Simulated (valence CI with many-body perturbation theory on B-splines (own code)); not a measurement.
**Mc³³⁺: calculated level list**

Level of theory: relativistic CI+MBPT: four valence electrons over a frozen Dirac-Fock core [Xe] 4f14 5d10, a basis of 8 s, 8 p, 9 d, 9 f, 6 g, 3 h, 2 i functions for each j, with the one-electron correlation potential Σ1 (screened to all orders), the two-electron term Σ2, the three-electron term Σ3, Breit, model QED; selected single and double excitations, second order for the rest, scaled by the run's own slope (own B-spline code, finite nucleus).

The last digits are not significant, and no measured levels were compared; by estimate large intervals hold to a few tenths of a per cent, small ones and those within an open d or f shell to about a per cent. Core correlation moves these levels by up to 15000 cm⁻¹, and in measured spectra 5 to 20 % of such shifts remained as error; rates that hang on mixing are uncertain with them. The start configuration was taken from a lighter ion of the sequence.

Levels 46 to 65 of 65, with energies above the lowest level, (5f5/2^4) J=4. "Leading %" is the weight of the configuration and term that name the level; weights of strongly mixed levels are sums over their largest components and can fall short. In the jj column 3d3/2^4 stands for four electrons in 3d with j = 3/2.

| No. | Configuration | Term | J | E (eV) | Leading % | g | Leading jj |
| --- | --- | --- | --- | --- | --- | --- | --- |
| 46 | 5f⁴ | ³I | 7 | 24.242 | 39 | 1.043 | 5f5/2^2 5f7/2^2 (96 %) |
| 47 | 5f⁴ | ¹I | 6 | 24.536 | 31 | 1.069 | 5f5/2^2 5f7/2^2 (90 %) |
| 48 | 5f⁴ | ¹N | 10 | 25.369 | 54 | 1.043 | 5f5/2^2 5f7/2^2 (96 %) |
| 49 | 5f⁴ | ³H | 4 | 25.394 | 39 | 1.099 | 5f5/2^2 5f7/2^2 (98 %) |
| 50 | 5f³6s | ⁵I° | 6 | 25.740 | 70 | 1.070 | 5f5/2^2 5f7/2 6s (96 %) |
| 51 | 5f⁴ | ³K | 6 | 25.841 | 38 | 1.076 | 5f5/2^2 5f7/2^2 (94 %) |
| 52 | 5f⁴ | ³I | 5 | 25.855 | 32 | 1.049 | 5f5/2^2 5f7/2^2 (81 %) |
| 53 | 5f³6s | ⁵I° | 5 | 25.931 | 59 | 0.940 | 5f5/2^2 5f7/2 6s (94 %) |
| 54 | 5f⁴ | ⁵D | 2 | 26.396 | 44 | 1.196 | 5f5/2^2 5f7/2^2 (90 %) |
| 55 | 5f⁴ | ³H | 5 | 26.431 | 44 | 1.093 | 5f5/2^2 5f7/2^2 (89 %) |
| 56 | 5f⁴ | ³G | 4 | 26.715 | 52 | 1.003 | 5f5/2^2 5f7/2^2 (94 %) |
| 57 | 5f⁴ | ⁵D | 3 | 26.734 | 37 | 1.170 | 5f5/2^2 5f7/2^2 (91 %) |
| 58 | 5f⁴ | ³F | 3 | 26.766 | 42 | 0.978 | 5f5/2^2 5f7/2^2 (88 %) |
| 59 | 5f⁴ | ⁵D | 0 | 27.393 | 54 |  | 5f5/2^2 5f7/2^2 (93 %) |
| 60 | 5f⁴ | ¹L | 8 | 27.454 | 52 | 1.050 | 5f5/2^2 5f7/2^2 (98 %) |
| 61 | 5f³6s | ³G° | 4 | 27.568 | 33 | 0.956 | 5f5/2^2 5f7/2 6s (96 %) |
| 62 | 5f⁴ | ³K | 7 | 27.888 | 57 | 1.065 | 5f5/2^2 5f7/2^2 (97 %) |
| 63 | 5f³6s | ⁵F° | 2 | 28.134 | 43 | 1.308 | 5f5/2^2 5f7/2 6s (97 %) |
| 64 | 5f³6s | ⁵F° | 3 | 28.247 | 48 | 1.096 | 5f5/2^2 5f7/2 6s (98 %) |
| 65 | 5f³6s | ³I° | 5 | 28.371 | 42 | 1.059 | 5f5/2^2 5f7/2 6s (100 %) |

Where two levels of one J and parity lie close, their mixing, g and order are uncertain.

Run time: the run behind this took 7.1 min of wall time on one thread of Intel Xeon at 2.3 GHz. The host was shared, so the time is rough.
